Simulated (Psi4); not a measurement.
C$_{4}$H$_{12}$GaN (SMILES C[N](C)[Ga]([CH3])[CH3]), singlet, at a GFN2-xTB geometry (such geometries of metal compounds can be far from the true shape).

Here is a job for Psi4.
```
memory 2 GB

molecule {
0 1
Ga   -0.41448620   -0.11720226   -0.77595005
C    -0.66440376   -2.04528515   -1.39557451
H     0.29508914   -2.55330900   -1.51932386
H    -1.18217184   -2.05894706   -2.35765782
H    -1.25860862   -2.62118282   -0.68197705
C    -1.01145321    1.56203673   -1.76975812
H    -1.48889551    1.28245720   -2.71196615
H    -0.16498625    2.21412602   -1.99830461
H    -1.73025920    2.13950025   -1.18337026
N     0.44003780    0.13362150    0.84974360
C     0.92856074   -0.94765033    1.68209554
C     0.69740482    1.43354625    1.43671288
H     2.01353504   -0.87314551    1.83751286
H     0.44733810   -0.94025958    2.66965315
H     0.71075448   -1.90109925    1.19519781
H     0.20837634    1.53374221    2.41532537
H     1.77356456    1.60056414    1.58127578
H     0.31019586    2.20965280    0.77241291
}

set {
  basis def2-sv(p)
}

energy('r2scan')
print_variables()
```

Task: What nuclear repulsion energy does Psi4 with R2SCAN/def2-SV(P) give?

Result: 458.4329 Eh

Task: Estimate the total energy that R2SCAN/def2-SV(P) returns for this input.

Result: -2138.6802 Eh

Task: Give the dipole moment at the level R2SCAN/def2-SV(P).

Result: 0.23 D
